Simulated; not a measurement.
CH6BNS can be A, `BSCN`, or B, `BNCS`.

Program: an electronic-structure code. Geometries: PBE0-D4/def2-TZVP. ΔE: electronic, gas phase. CCSD(T)/CBS adds triple-zeta CCSD(T) − MP2 to the extrapolated MP2 energy (def2 sets, frozen cores). DFT in def2-TZVPP. B3LYP here is the variant with VWN-RPA as its local correlation; programs differ in this. One conformer a species, not always the lowest.

(1) Which is lower in electronic energy at CCSD(T)/CBS, and by how much? (Best estimate.)

(2) Give E(B) − E(A) in kcal/mol with B2PLYP, PBE-D4, CCSD/def2-TZVPP, B3LYP-D4, HF/def2-TZVPP, r2SCAN-D4, CCSD(T)/def2-SVP. (An estimate is asked.)

(3) Does the order hold for the free energy at 298.15 K (harmonic terms from PBE0-D4)? (An estimate is asked.)

Largest T1 diagnostic: 0.013.

## Answers

(1) Computed: B, by 12.2 kcal/mol.

(2) The calculation gave: B2PLYP -12.9, PBE-D4 -11.5, CCSD/def2-TZVPP -12.9, B3LYP-D4 -13.1, HF/def2-TZVPP -13.4, r2SCAN-D4 -11.5, CCSD(T)/def2-SVP -14.4. None reverses the order clearly.

(3) The program gave: Yes: G(B) − G(A) = -12.7 kcal/mol, for one conformer each.

At CCSD(T), def2-SVP lies −2.2 kcal/mol from the extrapolated value and def2-TZVPP −0.4 kcal/mol. Leaving LDA and LC-ωPBE aside and taking each functional with its dispersion term where it has one, the values, not all of them listed here, spread over 3.1 kcal/mol, from CAM-B3LYP-D4 to B97M-V. LDA lies −1.7 kcal/mol from PBE without D4.

Wall times of runs on species here (10 atoms): LC-wPBE/def2-TZVPP single point (2 runs), 3.1 s each; CCSD(T)/def2-SVP single point (2 runs), 3.3 to 4.5 s each; B97M-V/def2-TZVPP single point (2 runs), 12 to 13 s each; PBE0-D4/def2-TZVP vibrational analysis (2 runs), 2.4 to 2.9 min each. They ran on 2 threads of Arm Neoverse V1 or Intel Xeon Platinum 8375C. The hosts were shared with other jobs. The program was a development build.
